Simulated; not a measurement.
Reactions of `FC[TeH]`.

Program: an electronic-structure code. Geometries: PBE0-D4/def2-TZVP. ΔE: electronic, gas phase. CBS: MP2 limit from def2 TZ/QZ plus the TZ coupled-cluster correction, frozen cores. This one scheme is used for every species, atoms too. DFT in def2-TZVPP. Open shells (•) are unrestricted, without spin–orbit coupling. Spin–orbit coupling would lower the free atoms: a little for C, F; strongly for Te. def2 core potentials past Kr. Bonds to Ge, Te are less sure, by a few kJ/mol each and by 10 to 20 or more in all where they break to atoms, as the def2 sets lack core-valence functions. Scalar relativity is left out up to krypton. One conformer a species, not always the lowest.

```json
{"reaction": "`FC[TeH]` + `[NH2][AlH][SiH2]S` → `[NH2][AlH][SiH2][TeH]` + `FCS`", "CCSD(T)/CBS(def2) (kcal/mol)": "-3.0"}
{"reaction": "`FC[TeH]` + `CCCO` → `CCCOCF` + H₂Te", "CCSD(T)/CBS(def2) (kcal/mol)": "-1.0"}
{"reaction": "`FC[TeH]` + `C=CC=C` → `C=CC(=C)[TeH]` + fluoromethane", "CCSD(T)/CBS(def2) (kcal/mol)": "-2.3"}
{"reaction": "`FC[TeH]` + `BC=O` → `O=CB[TeH]` + fluoromethane", "CCSD(T)/CBS(def2) (kcal/mol)": "-29.9"}
{"reaction": "`FC[TeH]` → C• + F• + 3 H• + Te•", "CCSD(T)/CBS(def2) (kcal/mol)": "445.7"}
{"reaction": "`FC[TeH]` + `C[CH2][AlH2]` → `[AlH2][CH2]C[TeH]` + fluoromethane", "CCSD(T)/CBS(def2) (kcal/mol)": "?"}
{"reaction": "`FC[TeH]` + `CC(O)O` → `CC(O)(O)[TeH]` + fluoromethane", "CCSD(T)/CBS(def2) (kcal/mol)": "1.5"}
{"reaction": "`FC[TeH]` → `[CH]F` + H₂Te", "CCSD(T)/CBS(def2) (kcal/mol)": "86.4"}
{"reaction": "`FC[TeH]` + `[OH][GeH2][GeH3]` → `[OH][GeH2][TeH]` + `F[CH2][GeH3]`", "CCSD(T)/CBS(def2) (kcal/mol)": "?"}
{"reaction": "`FC[TeH]` + NH₃ → `NC[TeH]` + H–F", "CCSD(T)/CBS(def2) (kcal/mol)": "?"}
```

(1) Fill in the missing values. (Best estimate.)

Largest T1 diagnostic: 0.021, for `BC=O`.

Results:

(1) The program gave: `FC[TeH]` + `C[CH2][AlH2]` → `[AlH2][CH2]C[TeH]` + fluoromethane: -2.9 kcal/mol; `FC[TeH]` + `[OH][GeH2][GeH3]` → `[OH][GeH2][TeH]` + `F[CH2][GeH3]`: -12.7 kcal/mol; `FC[TeH]` + NH₃ → `NC[TeH]` + H–F: -4.4 kcal/mol.

Wall-clock times of runs on species here (2 to 15 atoms): PBE0-D4/def2-TZVPP single point (23 runs), 0.15 to 5.5 s each on 2 to 4 threads, plus one NVIDIA H100 GPU for one of the runs; PBE0-D4/def2-TZVP vibrational analysis (20 runs), 1.2 s to 3.1 min each on 2 to 4 threads. They ran on various AMD EPYC, Arm Neoverse and Intel Xeon processors (where recorded). Some hosts and some GPUs were shared with other jobs. The program was a development build.
